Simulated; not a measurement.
Results of a calculation; reference values are marked as such.
Neutral flerovium, configuration [Rn] 5f14 6d10 7s2 7p1 6f1 (a chosen configuration; the ground configuration is not known). Code: a radial shooting solver on a logarithmic mesh with Libxc functionals. Model: scalar-relativistic Kohn-Sham, PBEsol, spin-polarised, spherical densities, finite nucleus; open shells are filled with parallel spins first (spin-orbit coupling, left out, can overturn this in heavy ions); Fermi nuclear charge, rms radius 6.1 fm (estimated from 0.836 A^(1/3) + 0.57 fm).

Normalised radial functions P(r) = r R(r), r in bohr:

```
   r/bohr * 7d up (the largest magnitude, 0.36, reaches the edge; | marks zero)
 0.003359                             *
 0.004853                             *
 0.007068                             *
  0.01021                             *
  0.01475                             *
  0.02132                             |*
  0.03105                             |*
  0.04486                             | *
  0.06481                             |  *
  0.09365                             | *
   0.1353                            *|
   0.1971                         *   |
   0.2847                             *
   0.4114                             |    *
   0.5944                             |  *
   0.8657                       *     |
    1.251                    *        |
    1.807                           * |
    2.611                             |         *
    3.773                             |                     *
    5.495                             |                          *
    7.939                             |                       *
    11.47                             |                *
    16.57                             |       *
    24.14                             |*
    34.88                             *
    50.39                             *
```

7d up (empty): eigenvalue -1.343 eV, 4 radial nodes at r = 0.115, 0.292, 0.673, 1.95 bohr, <r> = 8.05 bohr, 90 % of the charge inside 13.1 bohr.

The calculation behind this needed 0.61 s of wall time on one thread (processor not recorded).
